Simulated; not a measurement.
The numbers below are computed, except where a source is named.
Ce+, 57 electrons, occupied as [Xe] 4f1 5d2 (the NIST ground configuration). Level of theory: Dirac Kohn-Sham, PBE, spin-unpolarised, spherical densities, finite nucleus; open shells are shared between the two j in proportion to 2j + 1; Fermi nuclear charge, rms radius 4.8771 fm (a radial shooting solver on a logarithmic mesh with Libxc functionals).

Radial electron density D(r) = 4 pi r^2 rho(r):

r (bohr),D(r) (e/bohr)
0.001615,6.215
0.001895,8.040
0.002206,10.21
0.002589,13.06
0.003014,16.37
0.003537,20.59
0.004117,25.35
0.004832,31.18
0.005625,37.46
0.006601,44.72
0.007746,52.38
0.009018,59.64
0.01058,66.70
0.01232,72.24
0.01446,76.20
0.01683,77.72
0.01975,76.86
0.02299,74.19
0.02698,70.66
0.03141,68.33
0.03686,68.86
0.04291,73.34
0.05036,81.85
0.0591,91.70
0.0688,98.51
0.08074,99.31
0.09399,93.15
0.1103,82.67
0.1284,74.84
0.1507,74.10
0.1754,80.06
0.2059,86.06
0.2397,83.10
0.2812,68.04
0.33,47.78
0.3842,34.20
0.4509,31.21
0.5249,34.81
0.616,36.41
0.7171,31.60
0.8415,22.49
0.9796,14.85
1.15,10.45
1.338,8.848
1.571,7.748
1.828,6.206
2.146,4.223
2.518,2.485
2.931,1.365
3.44,0.6933
4.005,0.3589
4.699,0.1728
5.471,0.07874
6.42,0.02915
7.474,0.009120
8.771,0.002019
10.21,0.0003519

D(r) has 4 maxima, at r = 0.0172, 0.0757, 0.214, 0.592 bohr, and minima at 0.0335, 0.141, 0.433 bohr, inside which lie 2.03, 11.22, 28.96 electrons.

Cost: the run behind this took 0.24 s of wall time on one thread (processor not recorded).
